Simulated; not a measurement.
Reactions of C$_{4}$H$_{9}$N, SMILES `CCC=CN`.

Calculated with an electronic-structure code (gas phase, PBE0-D4/def2-TZVP geometries, no zero-point term in ΔE). CCSD(T)/CBS adds triple-zeta CCSD(T) − MP2 to the extrapolated MP2 energy (def2 sets, frozen cores). This one scheme is used for every species. Double bonds are as drawn, so ΔE can hold a change between cis and trans. Functionals use def2-TZVPP. For Ge outer-core shells are correlated without core-valence functions, which leaves a few kJ/mol of doubt a bond. Scalar relativity is left out up to krypton. One conformer a species, not always the lowest.

| reaction | PBE0-D4 (kJ/mol) | CCSD(T)/CBS(def2) (kJ/mol) |
| --- | --- | --- |
| `CC/C=C/N` + H₂S → `N/C=C/CS` + CH₄ | -2 | 1 |
| `CC/C=C/N` → `CC(C)C=N` | -2 | -11 |
| `CC/C=C/N` + H₂ → `C=CCC` + NH₃ | -61 | -72 |
| `CC/C=C/N` + `[OH][Ge]([OH])([Cl])[Cl]` → `C[O][Ge]([OH])([Cl])[Cl]` + `C/C=C/N` | 52 | 53 |
| `CC/C=C/N` + `[SH][Al]([Cl])[Cl]` → `C[S][Al]([Cl])[Cl]` + `C/C=C/N` | 16 | 18 |
| `CC/C=C/N` → `NCC1CC1` | 38 | 45 |
| `CC/C=C/N` → `CC1CCN1` | 46 | 52 |
| `CC/C=C/N` → `NC1CCC1` | 23 | 28 |
| `CC/C=C/N` → `CC(C)=CN` | -11 | -9 |
| `CC/C=C/N` + NH₃ → `N/C=C\N` + ethane | 17 | 23 |

Largest T1 diagnostic: 0.011, for `N/C=C\N`.

Wall-clock times of runs on species here: CCSD(T)/def2-TZVPP single point (19 runs), 0.1 s to 4.1 min each. They ran on 2 to 4 threads of various AMD EPYC, Arm Neoverse and Intel Xeon processors (where recorded), plus one NVIDIA H100 GPU for 2 of the runs. Some shared hosts and GPUs; development build.
